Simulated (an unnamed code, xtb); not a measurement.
## Two structures of C2H6AlNO3

We compare I, a singlet given by its coordinates, with II, `OC1=[NH+][Al-]([OH])([OH])[CH2]1`, a singlet. Both are isolated molecules in the gas phase, relaxed with PBE0-D4/def2-SVP; the shapes shown needn't be the lowest conformers.

I (Å):

```csv
atom,x (Å),y (Å),z (Å)
C,1.9688,0.8399,-0.6273
C,0.7120,0.4101,-0.0565
Al,-2.0545,-0.5360,1.1988
N,-0.2875,0.0679,0.3975
O,-2.7193,-1.3670,-0.1572
O,-2.7333,0.9987,1.5922
O,-1.4669,-1.4967,2.5037
H,2.7911,0.5993,0.0615
H,2.1368,0.3260,-1.5846
H,1.9466,1.9256,-0.7988
H,-3.5100,-1.0208,-0.5731
H,-2.8702,1.2270,2.5126
H,-1.6296,-2.4409,2.4981
```

Close contacts (Å): C1–C2 1.45, C2–N4 1.15, Al3–N4 2.03, Al3–O5 1.72, Al3–O6 1.72, Al3–O7 1.72, C1–H8 1.10, C1–H9 1.10, C1–H10 1.10, O5–H11 0.96, O6–H12 0.96, O7–H13 0.96.

II (Å):

```tsv
atom	x (Å)	y (Å)	z (Å)
C	0.3672	0.6926	0.0651
C	-0.9993	0.6937	-0.4947
Al	-1.4005	-0.6833	0.9269
N	0.5523	-0.2570	0.9303
O	1.2575	1.6086	-0.2787
O	-1.8207	-2.2294	0.2951
O	-1.9549	-0.2097	2.4926
H	2.0720	1.5143	0.2352
H	1.4607	-0.3977	1.3655
H	-1.9716	-2.9846	0.8650
H	-2.8824	-0.2561	2.7281
H	-0.9833	0.2230	-1.4926
H	-1.4117	1.7074	-0.5880
```

Task: Which of the two would you expect CCSD(T)/def2-SVP + ΔMP2/def2-TZVPP electronic energies to favour?

Result: Structure I; the calculation gives E(II) − E(I) = +125.1 kJ/mol.

Level by level:

```csv
level,geometry,E(II) − E(I) (kJ/mol),departure from the last row (kJ/mol),"job, with rough time for the two"
PBE0-D4/def2-SVP,PBE0-D4/def2-SVP,+49.1,−76.0,"optimisation, 2.2 min"
HF/def2-SVP,PBE0-D4/def2-SVP,+117.2,−7.9,part of the CCSD(T) run
MP2/def2-SVP,PBE0-D4/def2-SVP,+115.4,−9.8,part of the CCSD(T) run
CCSD(T)/def2-SVP,PBE0-D4/def2-SVP,+106.5,−18.6,single point
CCSD(T)/def2-SVP + ΔMP2/def2-TZVPP,PBE0-D4/def2-SVP,+125.1,,"single point, 92 s"
```

None of the levels shown reverses the order. The largest departure from CCSD(T)/def2-SVP + ΔMP2/def2-TZVPP is that of PBE0-D4/def2-SVP, 76.0 kJ/mol. A small imaginary or near-zero mode remains, so no thermal terms are given. Levels run at GFN2-xTB geometries aren't shown. The last row adds to CCSD(T) the change of the MP2 difference between the two basis sets, here +18.6 kJ/mol, a large step that makes the value less sure.

The correlated steps freeze 11 core orbitals. Run with the unnamed code, xtb 6.7.1; the last row on 2 threads of Arm Neoverse V2 on a shared host.

Wall times with 13 atoms in the input: unnamed code (10 runs), 0.2 to 95 s each. They ran on 2 threads of Arm Neoverse V2. Each time covers all that its run computed. The machines were shared, and the unnamed code was a development build.
